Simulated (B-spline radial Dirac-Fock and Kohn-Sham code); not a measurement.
**Relativistic shifts of the levels of At⁶⁵⁺**

System: the At⁶⁵⁺ ion in the configuration [Ar] 3d2.

Both columns are ΔSCF binding energies of the configuration average from a B-spline atomic structure program: non-relativistic Hartree-Fock with a point nucleus, and Dirac-Fock with a finite nucleus and the Coulomb interaction alone, averaged over the two j levels with weights 2j+1.

| shell | Hartree-Fock (eV) | Dirac-Fock (eV) | shift (eV) | shift (%) |
| --- | --- | --- | --- | --- |
| 1s | 90694.8 | 101402.1 | +10707.21 | +11.81 |
| 2s | 19503.0 | 22525.0 | +3021.98 | +15.49 |
| 2p | 19000.9 | 20096.4 | +1095.49 | +5.77 |
| 3s | 7792.6 | 8696.6 | +903.95 | +11.60 |
| 3p | 7572.2 | 7966.5 | +394.29 | +5.21 |
| 3d | 7268.9 | 7320.9 | +52.08 | +0.72 |

Relativity binds 1s, 2s, 2p, 3s, 3p, 3d more strongly, among those listed most of all 2s in relative terms.

Values without a named source are computed, but for edge energies of neutral atoms, which are taken from tables.
